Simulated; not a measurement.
Correlation energies from several functionals, in hartree. Species: Tc [Kr] 4d5 5s2; Og [Rn] 5f14 6d10 7s2 7p6. Calculated with a radial shooting solver on a logarithmic mesh with Libxc functionals: non-relativistic Kohn-Sham, PBE, spin-polarised, spherical densities, point nucleus. Every spin shell is full or empty, so the densities are truly spherical. Functionals are evaluated on that one density, not self-consistently.

| functional | Tc | Og |
|---|---|---|
| PW92 | -3.9374 | -12.886 |
| VWN5 | -3.9554 | -12.934 |
| PZ | -3.9298 | -12.908 |
| Wigner | -2.1822 | -6.4050 |
| LYP | -2.0792 | -6.5808 |
| P86 | -2.4447 | -8.7845 |
| AM05 | -3.6544 | -12.236 |
| TPSS | -2.1482 | -7.8527 |
| revTPSS | -2.1790 | -7.9072 |
| SCAN | -2.1605 | -7.9069 |
| Tao-Mo | -2.0637 | -7.7220 |

Timing: of two timed runs behind this, the shorter took 0.17 s of wall time and the longer 0.29 s, on one thread (processor not recorded).
